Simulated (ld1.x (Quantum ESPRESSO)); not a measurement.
**Cutoff test, Sn (Z = 50), TM**

```json
{"Element": "Sn", "Generator": "ld1.x (Quantum ESPRESSO) 7.5", "Type": "norm-conserving Troullier–Martins (Kleinman–Bylander form)", "Functional": "PBEsol", "Relativity": "fully relativistic", "Frozen core": "[Kr]", "Valence charge": "14", "Reference configuration": "4d10 5s1 5p3", "Partial waves": "5s (bound): rc 1.45 bohr; 4d (bound): rc 1.10 bohr; 5p (bound): rc 1.80 bohr", "Local potential": "the p channel", "Core correction": "Bessel-smoothed model core inside 1.15 bohr"}
```

Open shells are filled in proportion to 2j + 1 (rel_dist='average').

The pseudo-atom Hamiltonian at the reference potential is diagonalised in spherical Bessel functions j_l(qr) that vanish at 20 bohr, with q² up to the cutoff. All-electron valence levels (Ry): 5s -0.8418, 4d3/2 -2.0489, 4d5/2 -1.9719, 5p1/2 -0.3435, 5p3/2 -0.3074.

How do the lowest levels (Ry) of each channel move with the cutoff, and are there ghosts?

```tsv
cutoff (Ry)	s #1	s #2	d3/2 #1	d5/2 #1	p1/2 #1	p1/2 #2	p3/2 #1	f #1	f #2	Σ f·Δε (mRy)
8	-11.6015	-0.7076	0.0316	0.0310	-0.2923	0.0250	-0.2923	0.1064	0.2261	20549.2
15	-16.5815	-0.7184	0.0180	0.0149	-0.2957	0.0247	-0.2957	0.1064	0.2261	20377.3
30	-20.0027	-0.8090	-0.8976	-0.9051	-0.3150	0.0231	-0.3150	0.1064	0.2261	11046.6
45	-24.4505	-0.8373	-1.7364	-1.6912	-0.3171	0.0229	-0.3171	0.1064	0.2261	2940.1
70	-24.7162	-0.8376	-2.0241	-1.9510	-0.3174	0.0229	-0.3174	0.1064	0.2261	229.3
100	-25.2269	-0.8400	-2.0480	-1.9713	-0.3175	0.0229	-0.3175	0.1064	0.2261	8.9
160	-25.7368	-0.8414	-2.0487	-1.9719	-0.3176	0.0229	-0.3176	0.1064	0.2261	1.2
230	-25.8217	-0.8417	-2.0488	-1.9720	-0.3176	0.0229	-0.3176	0.1064	0.2261	0.1
400	-25.8355	-0.8418	-2.0488	-1.9720	-0.3176	0.0229	-0.3176	0.1064	0.2261	0.0
```

Result: ghost state, extra bound levels that the all-electron valence spectrum of the same l lacks: s at -351.5 eV (a true bound ghost makes a file unfit for plane-wave use); 10 mRy is reached at 100 Ry and 1 mRy at 180 Ry.

Note: ghost state, extra bound levels that the all-electron valence spectrum of the same l lacks: s at -351.5 eV. A true bound ghost makes a file unfit for plane-wave use. The potential misses its own reference levels by up to 0.4 eV.

The calculation behind this took 1.9 s of wall time on one thread (processor not recorded).
